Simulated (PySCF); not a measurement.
## Radial density of Ra⁴⁹⁺ (radium, charge +49)

TPSSh, [Kr] 4d3, high-spin 4F determinant. Computed with PySCF 2.14 in an even-tempered Gaussian basis (18 s from 6.1 bohr⁻², ratio 2.5; 14 p from 8 bohr⁻², ratio 2.5; 8 d from 8 bohr⁻², ratio 2.5; 4 f from 34 bohr⁻², ratio 2.7; 3 g from 51 bohr⁻², ratio 2.7), with the spin-free X2C one-electron Hamiltonian (Gaussian nucleus).

| r (bohr) | 4πr²ρ (e/bohr) | 4πr²(ρα − ρβ) |
| --- | --- | --- |
| 0.0138 | 117.4 | 0.0082 |
| 0.0232 | 118.0 | 0.1039 |
| 0.0390 | 166.4 | 0.8421 |
| 0.0656 | 137.8 | 3.6352 |
| 0.110 | 148.7 | 4.2523 |
| 0.186 | 88.91 | 0.5064 |
| 0.312 | 52.79 | 12.3568 |
| 0.525 | 7.702 | 2.1341 |
| 0.883 | 0.02064 | 0.0084 |

Densities and radii are taken from the X2C orbitals without a picture-change correction, which distorts them close to the nucleus.

Spin-orbit coupling is strong in this species (close to jj coupling), so the high-spin LS determinant is a model state, not a physical level.
